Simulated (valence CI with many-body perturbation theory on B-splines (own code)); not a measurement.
# Mt78+: magnetic and hyperfine properties of the levels

Computed by relativistic CI+MBPT: three valence electrons over a frozen Dirac-Fock core [Ar] 3d10, a basis of 11 s, 11 p, 9 d, 7 f, 5 g, 2 h, 1 i functions for each j, with the one-electron correlation potential Σ1, the two-electron term Σ2, the three-electron term Σ3, Breit, model QED; selected CI, second order for the rest (own B-spline code, finite nucleus).

The last digits are not significant, and no measured levels were compared; by estimate large intervals hold to a few tenths of a per cent, small ones and those within an open d or f shell to about a per cent.

A/g_I is the dipole constant over the nuclear g factor μ/I (μ in nuclear magnetons, uniformly magnetised nucleus), B/Q the quadrupole constant per barn. Both hold the static response of the core; the bare values leave it out. Large factors of s and p1/2 electrons are usually good to 5 to 10 %; those of open d and f shells near neutrality can be off by tens of per cent, and small factors of p3/2, d and f electrons come from cancelling terms and can be off by a factor of two or in sign, in half-filled shells by more. B is blank for J = 1/2, where it vanishes, and for nearly pure S terms. Energies count from the lowest level.

Levels are named by their leading jj configuration (3d3/2^4 stands for four electrons in 3d with j = 3/2), which in mixed levels can hold well under half, so a name can repeat and another be missing. Letters in brackets count levels of one name in rising energy.

```tsv
Level	E (eV)	g	A/g_I (MHz)	A/g_I bare	B/Q (MHz/b)	B/Q bare
(4s^2 4p1/2) J=1/2	0.0	0.645	7290000	7120000		
(4s 4p1/2^2) J=1/2	202.2	2.025	1.74e+07	1.70e+07		
(4s^2 4p3/2) J=3/2	820.8	1.320	278000	267000	656000	641000
(4s 4p1/2 4p3/2) J=3/2 [a]	997.3	1.611	3180000	3100000	540000	528000
(4s 4p1/2 4p3/2) J=5/2	1012.9	1.323	5100000	4970000	592000	580000
(4s 4p1/2 4p3/2) J=3/2 [b]	1031.9	1.016	647000	629000	296000	290000
(4s 4p1/2 4p3/2) J=1/2	1035.1	1.303	-7750000	-7570000		
(4s^2 4d3/2) J=3/2	1117.2	0.796	106000	107000	129000	128000
(4p1/2^2 4p3/2) J=3/2	1233.2	1.304	358000	344000	617000	604000
(4s^2 4d5/2) J=5/2	1265.2	1.189	77700	77900	118000	115000
(4s 4p1/2 4d3/2) J=3/2 [a]	1278.4	0.515	-1250000	-1220000	120000	118000
(4s 4p1/2 4d3/2) J=5/2	1293.7	1.007	5010000	4890000	92400	92000
(4s 4p1/2 4d3/2) J=1/2	1316.2	0.424	-8000000	-7800000		
(4s 4p1/2 4d3/2) J=3/2 [b]	1321.1	1.230	4640000	4520000	81900	80700
(4s 4p1/2 4d5/2) J=5/2 [a]	1443.4	1.351	1460000	1430000	112000	110000
(4s 4p1/2 4d5/2) J=7/2	1456.1	1.227	3540000	3460000	63500	62200
(4s 4p1/2 4d5/2) J=5/2 [b]	1465.9	1.032	80500	82300	113000	111000
(4s 4p1/2 4d5/2) J=3/2	1468.4	1.120	-4770000	-4650000	60100	58900
(4p1/2^2 4d3/2) J=3/2	1508.9	0.781	142000	139000	124000	123000
(4s^2 4f5/2) J=5/2	1560.8	0.846	23000	27000	39700	35700
(4s^2 4f7/2) J=7/2	1610.0	1.132	50300	51300	42600	35700
(4p1/2^2 4d5/2) J=5/2	1671.9	1.185	-9590	-4130	98400	96200
(4s 4p1/2 4f5/2) J=5/2 [a]	1736.6	0.697	-945000	-919000	36500	32600
(4s 4p1/2 4f5/2) J=7/2	1750.0	0.987	3510000	3430000	-4210	-7260
(4s 4p1/2 4f5/2) J=5/2 [b]	1757.7	1.059	2350000	2300000	57700	54200
(4s 4p1/2 4f5/2) J=3/2	1758.4	0.651	-4890000	-4760000	3840	1980
(4s 4p1/2 4f7/2) J=7/2 [a]	1789.1	1.220	736000	721000	33100	26300
(4s 4p1/2 4f7/2) J=9/2	1802.6	1.175	2760000	2700000	-17800	-23400
(4s 4p1/2 4f7/2) J=7/2 [b]	1806.8	1.049	120000	121000	71300	64600
(4s 4p1/2 4f7/2) J=5/2	1809.5	1.068	-3370000	-3290000	7850	3150
(4s 4p3/2^2) J=5/2	1826.7	1.442	3710000	3610000	71400	69900
(4s 4p3/2^2) J=1/2	1855.0	1.961	1.75e+07	1.71e+07		
(4s 4p3/2^2) J=3/2	1860.3	1.187	-3150000	-3080000	-53600	-52600
(4p1/2^2 4f5/2) J=5/2	1964.3	0.844	41400	42200	15100	11500
(4p1/2^2 4f7/2) J=7/2	2017.3	1.132	13000	17700	10700	4370
(4p1/2 4p3/2^2) J=3/2	2045.6	1.447	-1040000	-1020000	15600	15200
(4p1/2 4p3/2^2) J=5/2	2048.1	1.179	1780000	1740000	15000	14700
(4p1/2 4p3/2^2) J=1/2	2062.0	0.653	7370000	7180000		
(4s 4p3/2 4d3/2) J=3/2 [a]	2114.3	1.263	1680000	1640000	3310	2370
(4s 4p3/2 4d3/2) J=1/2 [a]	2114.8	2.190	7950000	7750000
```

Time and hardware: the calculation behind this needed 2 min of wall time on one thread of Arm Neoverse V1. The host was shared, so the time is rough.
